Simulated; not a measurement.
The xenon ion Xe3+, 51 electrons, occupied as [Kr] 4d8 5s2 5p3 4f2 (not the ground configuration).

Method: Dirac Kohn-Sham, exchange-only B88, spin-unpolarised, spherical densities, finite nucleus; open shells fill j = l - 1/2 first; Fermi nuclear charge, rms radius 4.7859 fm; computed with a radial shooting solver on a logarithmic mesh with Libxc functionals.

Energy parts (eV):
total: -202449.997
kinetic: 215168.394
electron-nucleus: -490195.583
Hartree: 77567.386
exchange: -4990.195

Orbitals (lengths in bohr, moments of r in powers of bohr):
1s1/2: occ. 2; eigenvalue (eV) -34398.92; <1/r> 58.11
2s1/2: occ. 2; eigenvalue (eV) -5393.489; <1/r> 13.59
2p1/2: occ. 2; eigenvalue (eV) -5071.014; <1/r> 13.57
2p3/2: occ. 4; eigenvalue (eV) -4746.180; <1/r> 12.48
3s1/2: occ. 2; eigenvalue (eV) -1139.039; <1/r> 4.862
3p1/2: occ. 2; eigenvalue (eV) -1004.996; <1/r> 4.775
3p3/2: occ. 4; eigenvalue (eV) -943.1827; <1/r> 4.503
3d3/2: occ. 4; eigenvalue (eV) -707.3727; <1/r> 4.361
3d5/2: occ. 6; eigenvalue (eV) -694.2832; <1/r> 4.292
4s1/2: occ. 2; eigenvalue (eV) -239.3998; <1/r> 1.984
4p1/2: occ. 2; eigenvalue (eV) -191.6001; <1/r> 1.879
4p3/2: occ. 4; eigenvalue (eV) -178.9825; <1/r> 1.791
4d3/2: occ. 4; eigenvalue (eV) -101.2368; <1/r> 1.563
4d5/2: occ. 4; eigenvalue (eV) -99.1399; <1/r> 1.541
5s1/2: occ. 2; eigenvalue (eV) -52.0325; <1/r> 0.7765
5p1/2: occ. 2; eigenvalue (eV) -39.3807; <1/r> 0.6870
5p3/2: occ. 1; eigenvalue (eV) -37.5140; <1/r> 0.6592
5d3/2: occ. 0; eigenvalue (eV) -20.6166; <1/r> 0.4797
5d5/2: occ. 0; eigenvalue (eV) -20.4131; <1/r> 0.4747
4f5/2: occ. 2; eigenvalue (eV) -18.4662; <1/r> 0.8874
6s1/2: occ. 0; eigenvalue (eV) -18.4020; <1/r> 0.3451
4f7/2: occ. 0; eigenvalue (eV) -18.3396; <1/r> 0.8802
6p1/2: occ. 0; eigenvalue (eV) -14.9007; <1/r> 0.3025
6p3/2: occ. 0; eigenvalue (eV) -14.4859; <1/r> 0.2941

The highest occupied level is 4f5/2 at -18.466 eV. The configuration is held as typed, so some empty levels lie below it. The density falls to 0.001 e/bohr^3 at r = 3.73 bohr. The electron density at the nucleus is 2.718e+05 e/bohr^3.

Cost: the run behind this needed 0.22 s of wall time on one thread of Arm Neoverse N1. The host was shared with other jobs.
